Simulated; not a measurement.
Reactions of C$_{2}$H$_{6}$BN (`CB1CN1`).

Computed with an electronic-structure code on PBE0-D4/def2-TZVP structures; ΔE is electronic, products minus reactants. CCSD(T)/CBS adds triple-zeta CCSD(T) − MP2 to the extrapolated MP2 energy (def2 sets, frozen cores). This one scheme is used for every species. def2 core potentials past Kr. For Br, In outer-core shells are correlated without core-valence functions, which leaves a few kJ/mol of doubt a bond. Scalar relativity is left out up to krypton. Each species was taken in one conformer, which may not be the lowest.

Question: Order these by ΔE at CCSD(T)/CBS, lowest first. (An estimate is asked.)
A. `CB1CN1` + `ClBCl` → `ClB(Cl)B1CN1` + CH₄
B. `CB1CN1` → `BNC=C`
C. `CB1CN1` + `[InH3]` → `[InH2][B]1CN1` + CH₄
D. `CB1CN1` + HBr → `BrB1CN1` + CH₄
E. `CB1CN1` + H–F → `FB1CN1` + CH₄

Answer: E (-102.9 kJ/mol), D (-68.3 kJ/mol), B (-53.8 kJ/mol), C (-15.6 kJ/mol), A (+0.9 kJ/mol).

Largest T1 diagnostic: 0.015, for `[InH2][B]1CN1`.

Wall-clock times of runs on species here: PBE0-D4/def2-TZVP vibrational analysis (11 runs), 1.2 s to 2.6 min each. They ran on 2 to 4 threads of various AMD EPYC and Arm Neoverse processors (where recorded). Some shared hosts; development build.
